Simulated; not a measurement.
Species: La4+. Configuration: [Kr] 4d10 5s1 5p5 5d1 (not the ground configuration). All-electron calculation, non-relativistic Kohn-Sham, SCAN, spin-polarised, spherical densities, point nucleus; open shells are filled with parallel spins first (spin-orbit coupling, left out, can overturn this in heavy ions); meta-GGA in the generalised Kohn-Sham scheme; relativity is left out, which matters for an element this heavy. Program: a radial shooting solver on a logarithmic mesh with Libxc functionals.

Normalised radial functions P(r) = r R(r), r in bohr:

```
   r/bohr * 4d up, o 4d down, + 5d up (the largest magnitude, 1.28, reaches the edge; | marks zero, & curves that meet)
 0.001343                             &
 0.001792                             &
 0.002371                             &
 0.003162                             &
 0.004183                             &
  0.00558                             &
 0.007383                             &
 0.009847                             &
  0.01303                             &
  0.01738                             &
  0.02318                             +&
  0.03067                             +&
   0.0409                             |+&
  0.05412                             |+  &
  0.07218                             | +   &
   0.0955                             |   +     &
   0.1274                             |    +        &
   0.1685                             |     +        &
   0.2248                             |   +       &
   0.2974                             +  &
   0.3967                  &     +    |
   0.5249      &              +       |
      0.7  &                   +      |
   0.9262        &                    +
    1.235                 &           |        +
    1.635                        *o   |               +
     2.18                            &|               +
    2.885                             &          +
    3.847                             &   +
     5.09                             &+
    6.789                             &
```

4d up: eigenvalue -149.94 eV, 1 radial node at r = 0.317 bohr, <r> = 0.762 bohr, 90 % of the charge inside 1.14 bohr. 4d down: eigenvalue -149.34 eV, 1 radial node at r = 0.317 bohr, <r> = 0.760 bohr, 90 % of the charge inside 1.14 bohr. 5d up: eigenvalue -36.700 eV, 2 radial nodes at r = 0.306, 0.930 bohr, <r> = 2.11 bohr, 90 % of the charge inside 3.07 bohr.

Time and hardware: the calculation behind this took 0.23 s (wall time) on one thread (processor not recorded).
